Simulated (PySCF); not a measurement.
# Static response to an electric field

Species: In(NCMe)Me3, C₅H₁₂InN.
Geometry (PBE0-D3(BJ)/def2-SVP, Å), atoms numbered from 1 in this order:
```xyz
19
C5H12InN angstrom
In     0.0211    0.0401   -1.3087
N     -0.0147   -0.0195    1.1774
C     -0.0366   -0.0634    2.3298
C     -0.0686   -0.1170    3.7773
H      0.7467    0.4921    4.1931
H      0.0518   -1.1557    4.1164
H     -1.0291    0.2710    4.1450
C      2.1981    0.0723   -1.4641
H      2.5066    0.1743   -2.5168
H      2.6388   -0.8573   -1.0728
H      2.6209    0.9229   -0.9076
C     -1.0909    1.9107   -1.4756
H     -1.1490    2.2305   -2.5283
H     -0.5986    2.7155   -0.9083
H     -2.1197    1.7962   -1.1015
C     -1.0416   -1.8505   -1.5541
H     -2.0416   -1.8047   -1.0962
H     -0.4838   -2.6823   -1.0970
H     -1.1724   -2.0819   -2.6233
```

Level: PBE0/def2-SVPD (PySCF), static field, nuclei fixed, core orbitals frozen in the response. The polarisability tensor in these axes (au):

```
x   106.10   0.05  -0.23
y     0.05 106.02  -0.61
z    -0.23  -0.61 116.80
```

What are the eigenvalues, a third of the trace, and Δα (Δα² = ½Σ(αi − αj)² over the three pairs)?

Principal values 105.97, 106.11 and 116.83 au; mean 109.64 au = 16.25 Å³ = 18.08 × 10⁻⁴⁰ C²·m²/J; Δα = 10.79 au (10 % of the mean).

What is the dipole moment, and where does it point?

(-0.12, -0.21, 6.79) D, 6.79 D in size, pointing from the negative to the positive side. Measured along this direction, the outermost atoms are H13, H9 and H19 at the negative end and H5, H7 and H6 at the positive end.

In a dilute gas of rigid molecules at 250 K, how does the orientational term μ²/3kT compare with the electronic polarisability?

In Gaussian units μ²/3kT = 445.33 Å³ against 16.25 Å³, a ratio of 27.41; the Debye molar polarisation (4π/3)N_A(α + μ²/3kT) is 1164.4 cm³/mol, leaving out the vibrational part.

Sum over states: ᾱ = Σ f/ω², ω in Eh. What share falls to these 10 lowest TDDFT singlets (eV, f)? 5.13, 0.0007; 5.15, 0.0057; 5.15, 0.0055; 5.21, 0.0659; 5.36, 0.0260; 5.37, 0.0262; 5.75, 0.0515; 5.75, 0.0509; 6.52, 0.0190; 6.52, 0.0206.

They add up to 6.45 au, 5.9 % of the 109.64 au; the largest single term is 1.80 au, from the state at 5.21 eV. Terms in order: 0.02, 0.16, 0.15, 1.80, 0.67, 0.67, 1.15, 1.14, 0.33, 0.36 au. Higher excitations give the rest. The strengths listed sum to 0.272.

Find the Langevin capture rate constant for H3+ (3.023 u) meeting this molecule (201.001 u), k = 2.342 × 10⁻⁹ cm³/s × √(α in Å³ / reduced mass in u).

The reduced mass is 2.98 u, so k = 5.47 × 10⁻⁹ cm³/s. The formula leaves out the permanent dipole, which adds to the capture rate.

Isolated species at its PBE0-D3(BJ)/def2-SVP geometry, gas phase. Atoms past krypton carry effective core potentials; spin–orbit coupling is left out.

Time and hardware: the TDDFT PBE0/def2-SVPD run behind this (19 atoms in its input) needed 72 s (wall time) on one thread of Arm Neoverse V1, with a peak memory of 1.1 GiB. The host was shared with other jobs, which can slow a run.
